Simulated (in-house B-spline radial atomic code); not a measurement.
# Two electrons outside the [Xe] 4f14 5d10 core: Pa¹¹⁺

Computed with an all-electron radial atomic-structure program (B-spline basis): configuration interaction (CI) of the two valence electrons in the field of the frozen Dirac-Fock core, alone and with many-body perturbation theory for the core (screened one- and two-electron correlation potentials), Breit and QED terms; no-pair Dirac Hamiltonian, finite nucleus. Labels give the configuration (outer n counted up each series) and the leading LS term, or the jj pair where no LS term holds 70 %.

Command:
```bash
python run_mb.py task.json out
```
Settings (nuclear radius in fm, box in bohr, cutoff in hartree):
```
basis_form          3
Z                   91
core_configuration  [Xe] 4f14 5d10
rms_radius          5.69952
mass_number         231
speed_of_light      137.036
box_radius          6.923
lmax                6
intervals           60
virtual_cutoff      16562.0
```

Time taken, with all properties: 3 min on 1 thread of Arm Neoverse V1, on a shared host.

Excitation energies (eV):

```csv
level,purity of the LS term,CI alone,CI + MBPT + Breit + QED,Landé g of the LS mixture
6s2 1S0,0.999,0,0,-
6s6p 3P°0,1.0,17.895,18.801,-
6s6p 3P°1,0.805,19.638,20.253,1.40
6s6p 3P°2,1.0,31.019,32.1,1.50
6s6p 1P°1,0.802,35.646,35.559,1.10
5f6s 3F°2,1.0,?,?,?
5f6s 3F°3,0.931,37.402,36.993,1.08
5f6s 3F°4,1.0,37.996,37.658,1.25
5f6s 1F°3,0.931,39.092,38.862,1.01
6p2 3P0,0.734,?,?,?
6p2 3P1,0.985,54.019,54.539,1.50
"6p2 (1/2,3/2)2",0.649 (1D),54.029,54.816,1.16
```

Where does 6p2 3P0 lie?

42.837 eV in CI alone and 42.967 eV with all corrections.

Where does 5f6s 3F°2 lie?

37.17 eV in CI alone and 36.724 eV with all corrections; g = 0.67.

What is the first ionisation energy?

189.34 eV to the 6s1/2 state of the next ion (187.02 eV from CI alone). NIST lists 187 ± 2.5 eV (tabulated theory).

Some electric-dipole lines (reduced elements in atomic units, length form; vacuum wavelengths from the computed energies):

```tsv
upper	lower	D bare (size)	D with core polarisation (size)	λ (nm)	A (s⁻¹)
6s6p 3P°1	6s2 1S0	0.808	0.654	61.217	1.3e+09
6s6p 1P°1	6s2 1S0	1.69	1.39	34.868	3.1e+10
6p2 3P1	6s6p 3P°0	1.13	0.928	34.693	1.4e+10
6p2 3P1	6s6p 3P°1	0.865	0.712	36.162	7.2e+09
6p2 (1/2,3/2)2	6s6p 3P°1	1.35	1.11	35.872	1.1e+10
```

Weak lines are less accurate than strong ones.
